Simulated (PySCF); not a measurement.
**MNa for M along the sixth-period p block**

CCSD(T) with double-zeta basis sets in PySCF, for the lowest determinant that a PBE0 search found; no spin–orbit coupling. De refers to high-spin ground-configuration atoms.

| M | basis | reference, frozen orbitals | state (unpaired electrons) | Re (Å) | ωe (cm⁻¹) | De (eV) |
| --- | --- | --- | --- | --- | --- | --- |
| Tl | def2-SVP | RHF, 5 | singlet (closed shell) | 3.334 | 130 | 0.70 |
| Pb | def2-SVP | UHF, 5 | quartet (σ ↑, π ↑↑) | 3.000 | 170 | 1.05 |
| Bi | def2-SVP | ROHF, 5 | triplet (π ↑↑) | 3.063 | 174 | 0.79 |
| At | def2-SVP | RHF, 5 | singlet (closed shell) | 2.842 | 231 | 2.87 |

Q: By what factor does the well depth vary along the series?

A: At CCSD(T) it runs from 0.70 eV (NaTl) to 2.87 eV (NaAt), a factor of 4.10.

The state changes along the series, so neighbouring rows are not always alike in their bonding.

Correlated steps freeze 5 core orbitals. UHF and ROHF references stand side by side, which adds small steps between rows. Correlated levels converge slowly with the basis: in double zeta they bind strong bonds too weakly, by up to about 1 eV, and carry superposition errors of some tenths. Spin–orbit coupling is left out, which matters for elements this heavy, above all for dissociation energies. Where the molecule has an RHF reference, its open-shell atoms are computed with UHF. States were picked by a PBE0 search and need not be the measured ground states.
